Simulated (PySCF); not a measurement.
## [Bi(CN)4]− at several levels of theory

Computed with PySCF 2.14.0 (density fitting, no spin-orbit coupling) at the geometry relaxed with PBE0:

```xyz
9
[Bi(CN)4]− (singlet)
Bi   -0.0042    0.8966   -0.0477
C     1.7217    0.6610    1.6978
N     2.5500    0.7516    2.5137
C    -1.2101   -0.5292    1.1981
N    -1.8795   -1.1787    1.8903
C     1.1444   -0.6880   -1.1467
N     1.7927   -1.4238   -1.7690
C    -1.7389    0.5788   -1.7701
N    -2.5544    0.6904   -2.5970
```

| level | basis | state | HOMO (eV) | gap (eV) | charge on Bi1 (e) | dipole about the centre of mass (D) | largest force component (eV/Å) |
| --- | --- | --- | --- | --- | --- | --- | --- |
| PBE0 | Bi def2-SVP with ECP60, C def2-SVP, N def2-SVP | singlet | -4.30 | 5.81 | 1.03 | 5.98 | 0.02 |
| wB97X | the same | singlet | -6.57 | 10.01 | 1.06 | 6.08 | 0.27 |
| PBE0 | Bi def2-TZVP with ECP60, C def2-TZVP, N def2-TZVP | singlet | -4.63 | 5.79 | 0.92 | 6.08 | 0.65 |

Charges are Mulliken's, which hang on the basis. The relaxation used the grid (50, 194), these runs (75, 302) or, all-electron (x2c bases, spin-free X2C Hamiltonian), (99, 590).

(1) What does HF with Bi def2-SVP with ECP60, C def2-SVP, N def2-SVP give here?

Answers

(1) state singlet, HOMO (eV) -7.58, gap (eV) 11.86, charge on Bi1 (e) 1.44, dipole about the centre of mass (D) 6.44, largest force component (eV/Å) 2.29. Time: 7.9 s on 4 threads of AMD EPYC (Zen 3), with other jobs on the host, from an already converged density.
